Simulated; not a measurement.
trans-V(NHMe2)2Cl4 (C₄H₁₄Cl₄N₂V). Total charge 0; doublet. Geometry r2SCAN-D4/def2-SVP, basis def2-TZVP.

```tsv
atom	x (Å)	y (Å)	z (Å)
C1	-0.5828	-2.5986	1.6296
C2	-2.4775	-1.8803	0.2697
C3	2.4868	1.8650	-0.2827
C4	0.5809	2.6111	-1.6117
Cl5	-1.6999	1.4825	0.3220
Cl6	1.6865	-1.4875	-0.3251
Cl7	-0.7922	-0.5142	-2.0736
Cl8	0.7886	0.5261	2.0657
N9	-1.2729	-1.4577	1.0042
N10	1.2699	1.4588	-1.0060
V11	-0.0027	0.0011	-0.0017
H12	-1.5709	-0.8249	1.7535
H13	0.2720	-2.2314	2.2113
H14	-0.2091	-3.2691	0.8445
H15	-1.2763	-3.1525	2.2866
H16	-3.1529	-2.4471	0.9344
H17	-2.9930	-0.9945	-0.1222
H18	-2.1803	-2.5142	-0.5762
H19	1.5533	0.8313	-1.7654
H20	2.9981	0.9719	0.0979
H21	2.2057	2.4966	0.5704
H22	3.1602	2.4292	-0.9517
H23	1.2715	3.1688	-2.2684
H24	-0.2814	2.2555	-2.1896
H25	0.2183	3.2743	-0.8152
```

```json
{"run": "A", "HOMO (eV)": "-7.20", "LUMO (eV)": "-4.40"}
{"run": "B", "HOMO (eV)": "-7.55", "LUMO (eV)": "-4.22"}
{"run": "C", "HOMO (eV)": "-5.20", "LUMO (eV)": "-4.95"}
{"run": "D", "HOMO (eV)": "-5.90", "LUMO (eV)": "-5.11"}
```

B3LYP takes the VWN-RPA correlation. Single mean-field runs in def2-TZVP are fitted with def2-universal-jkfit.

HOMO and LUMO are taken over both spins.

Q: The runs used B3LYP, PBE, PBE0, r2SCAN. Estimate which is which.

A: A B3LYP (20 % exact exchange); B PBE0 (25 % exact exchange); C PBE (0 % exact exchange); D r2SCAN (0 % exact exchange). Exact exchange lowers occupied and raises empty levels; among semilocal functionals meta-GGAs tend to open the gap a little, and such runs are hard to tell apart. The gap grows from 0.26 eV (PBE) to 3.33 eV (PBE0).

Cost: 4 timed runs behind this (inputs of 25 atoms) took 4.3 to 5.5 s of wall time each, on one NVIDIA H100 GPU, with 2 threads of AMD EPYC 7R13. Among them: r2SCAN-D4/def2-TZVP single point, 5.5 s. Launch command: `dft run in.yaml --threads 2 --pin off --events-out ev --progress --plain --max-ram 22528MiB --backend cuda --devices 0, --max-vram 18GiB`. The hosts and some GPUs were shared, so the times are rough. The program was a development build.
